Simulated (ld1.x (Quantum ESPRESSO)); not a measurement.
## How hard is this uranium TM potential?

ld1.x (Quantum ESPRESSO) 7.5 input, shortened:

```
&input
   title='U', zed=92., rel=1, dft='PZ', iswitch=3,
   config='[Rn] 5f2.5 6d1.5 7s2 7p0'
 /
 &inputp
   pseudotype=2, tm=.true., lloc=3,
   nlcc=.true., rcore=1.25
 /
4
7S  1  0   2.00   0.00  3.60  3.60  0.0
7P  2  1   0.00   0.00  4.15  4.15  0.0
6D  3  2   1.50   0.00  2.85  2.85  0.0
5F  4  3   2.50   0.00  1.75  1.75  0.0
 &test
   configts(1)='5f2.5 6d1.5 7s2 7p0'
 /
```

The pseudo-atom Hamiltonian at the reference potential is diagonalised in spherical Bessel functions j_l(qr) that vanish at 20 bohr, with q² up to the cutoff. All-electron valence levels (Ry): 7s -0.3376, 7p -0.0936, 6d -0.2102, 5f -0.3643.

Problem. How do the lowest levels (Ry) of each channel move with the cutoff, and are there ghosts?

Solution.

```tsv
cutoff (Ry)	s #1	s #2	s #3	s #4	p #1	p #2	p #3	p #4	d #1	d #2	f #1	Σ f·Δε (mRy)
8	-15.4939	-0.3370	0.0007	0.1114	-4.8571	-0.0936	0.0512	0.1836	-0.2061	0.0516	0.0976	1161.7
15	-20.6969	-0.3376	-0.0016	0.0961	-10.3124	-0.0936	0.0511	0.1826	-0.2101	0.0513	0.0974	1154.3
21	-22.8288	-1.6681	-0.3376	0.0012	-12.7122	-0.0936	0.0510	0.1811	-0.2101	0.0513	0.0973	1153.8
35	-24.0986	-4.2700	-0.3376	0.0009	-15.4816	-0.3641	-0.0936	0.0515	-0.2102	0.0512	0.0802	1111.2
50	-24.2847	-5.5790	-0.3376	0.0009	-16.0349	-0.9135	-0.0936	0.0513	-0.2102	0.0498	-0.1988	413.7
70	-24.2902	-5.8784	-0.3376	0.0008	-16.1212	-1.1629	-0.0936	0.0513	-0.3797	-0.2102	-0.3437	51.4
90	-24.2918	-5.8977	-0.3376	0.0008	-16.1228	-1.1932	-0.0936	0.0513	-0.4421	-0.2102	-0.3631	2.9
120	-24.2931	-5.8985	-0.3376	0.0008	-16.1239	-1.1942	-0.0936	0.0513	-0.4444	-0.2102	-0.3642	0.2
400	-24.2932	-5.8996	-0.3376	0.0008	-16.1243	-1.1947	-0.0936	0.0513	-0.4450	-0.2102	-0.3642	0.0
```

Result: ghost states, extra bound levels that the all-electron valence spectrum of the same l lacks: s at -330.5 eV, p at -219.4 eV, s at -80.3 eV, p at -16.3 eV, d at -6.1 eV (a true bound ghost makes a file unfit for plane-wave use); 10 mRy is reached at 90 Ry and 1 mRy at 100 Ry.

6 of 9 tests not solved or not reliable.

Run time: the calculation behind this took 5.4 s (wall time) on one thread (processor not recorded).
